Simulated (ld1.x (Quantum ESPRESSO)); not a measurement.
# rhodium TM: all-electron and pseudo phase curves

```json
{"Element": "Rh (Z = 45)", "Generator": "ld1.x (Quantum ESPRESSO) 7.5", "Type": "norm-conserving Troullier–Martins (Kleinman–Bylander form)", "Functional": "PBE", "Relativity": "fully relativistic", "Frozen core": "[Ar] 3d10", "Valence charge": "17", "Reference configuration": "4s2 4p6 4d7 5s2 5p0", "Partial waves": "4p (bound): rc 1.25 bohr; 4d (bound): rc 1.35 bohr; 4s (bound): rc 1.70 bohr", "Local potential": "the s channel", "Core correction": "none"}
```

Open shells are filled in proportion to 2j + 1 (rel_dist='average').

Occupied shells without a wave of their own: 5s. They enter only through the test configuration that unscreens the potential.

The phase is arctan(r·u′/u) with u = r·R(r), unwrapped; energies in Ry, scanned from -8 to 5 Ry. A pole is an energy at which the radial function vanishes at the test radius. The pseudo phase is shifted by a multiple of π to meet the all-electron one at the reference energy, and phase errors are pseudo minus all-electron; the curves can meet again beyond the range given. Levels narrower than the energy grid can be missing from the lists of poles.

Q: For each channel, where are the poles, and over which energies does the pseudopotential scatter like the atom?

A:

```json
{"channel": "s", "radius (bohr)": "1.84", "reference energy (Ry)": "-6.33", "poles, all-electron": "-5.98", "poles, pseudo": "-6.01, 4.22", "unbroken range about the reference energy with phases within 0.05 rad": "-6.4 to -2.6", "phase error 1 Ry above the reference energy (rad)": "-0.011"}
{"channel": "p1/2", "radius (bohr)": "1.84", "reference energy (Ry)": "-4.16", "poles, all-electron": "-3.60", "poles, pseudo": "-3.65", "unbroken range about the reference energy with phases within 0.05 rad": "-4.2 to -0.6", "phase error 1 Ry above the reference energy (rad)": "-0.011"}
{"channel": "p3/2", "radius (bohr)": "1.84", "reference energy (Ry)": "-3.87", "poles, all-electron": "-3.24", "poles, pseudo": "-3.29", "unbroken range about the reference energy with phases within 0.05 rad": "-4.0 to -0.6", "phase error 1 Ry above the reference energy (rad)": "-0.013"}
{"channel": "d3/2", "radius (bohr)": "1.84", "reference energy (Ry)": "-0.66", "poles, all-electron": "0.78", "poles, pseudo": "0.61", "unbroken range about the reference energy with phases within 0.05 rad": "-0.8 to 1.4", "phase error 1 Ry above the reference energy (rad)": "-0.024"}
{"channel": "d5/2", "radius (bohr)": "1.84", "reference energy (Ry)": "-0.63", "poles, all-electron": "0.85", "poles, pseudo": "0.67", "unbroken range about the reference energy with phases within 0.05 rad": "-0.8 to 1.3", "phase error 1 Ry above the reference energy (rad)": "-0.025"}
```

A Bessel basis up to 400 Ry misses an occupied level by 0.02 Ry, so cutoffs and ghosts were not judged. The potential misses its own reference levels by up to 2.6 eV, so it is not fit for use.

Phases in the d3/2 channel:

```
E (Ry)  all-electron  pseudo
 -8.00         1.370   1.367
 -7.76         1.367   1.364
 -7.52         1.363   1.360
 -7.28         1.359   1.356
 -7.04         1.355   1.351
 -6.80         1.350   1.347
 -6.56         1.345   1.341
 -6.32         1.340   1.336
 -6.08         1.335   1.330
 -5.84         1.329   1.324
 -5.60         1.322   1.317
 -5.36         1.315   1.309
 -5.12         1.307   1.301
 -4.88         1.299   1.292
 -4.64         1.289   1.282
 -4.40         1.278   1.270
 -4.16         1.266   1.258
 -3.92         1.252   1.243
 -3.68         1.237   1.226
 -3.44         1.218   1.206
 -3.20         1.196   1.182
 -2.96         1.169   1.153
 -2.72         1.135   1.117
 -2.48         1.091   1.071
 -2.24         1.033   1.008
 -2.00         0.951   0.921
 -1.76         0.829   0.790
 -1.52         0.633   0.580
 -1.28         0.303   0.232
 -1.04        -0.194  -0.265
 -0.80        -0.694  -0.742
 -0.56        -1.030  -1.058
 -0.32        -1.229  -1.251
 -0.08        -1.354  -1.375
  0.16        -1.439  -1.461
  0.40        -1.500  -1.525
  0.64        -1.547  -1.576
  0.88        -1.585  -1.619
  1.12        -1.617  -1.657
  1.36        -1.644  -1.692
  1.60        -1.669  -1.726
  1.84        -1.692  -1.760
  2.08        -1.714  -1.797
  2.32        -1.735  -1.837
  2.56        -1.756  -1.883
  2.80        -1.778  -1.939
  3.04        -1.800  -2.008
  3.28        -1.823  -2.099
  3.52        -1.849  -2.224
  3.76        -1.877  -2.405
  4.00        -1.909  -2.673
  4.24        -1.945  -3.040
  4.48        -1.988  -3.446
  4.72        -2.038  -3.783
  4.96        -2.099  -4.019
```

Run time: the calculation behind this took 2.2 s of wall time on one thread (processor not recorded).
